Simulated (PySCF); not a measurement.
All values below come from PBE-D3(BJ)/def2-TZVP // BP86-D3(BJ)/def2-SVP run with PySCF. Isolated molecules, 0 K electronic values unless said otherwise. One relaxed conformer stands for a flexible species; it need not be the lowest. 

Reference species: [Zr(formamidinato)(F)3] (neutral, multiplicity 1).

| Quantity | Value |
|---|---|
| mean distance from the central atom to its bonded neighbours | 2.161 Å |
| LUMO | -2.30 eV |

Changed species: [Zr(formamidinato)(Cl)3] (X = Cl; the reference has X = F).

Task: Predict the effect on the mean distance from the central atom to its bonded neighbours and LUMO.

Result: the mean distance from the central atom to its bonded neighbours rises by 0.209 Å, to 2.370 Å; the LUMO decreases by 0.80 eV, to -3.10 eV.
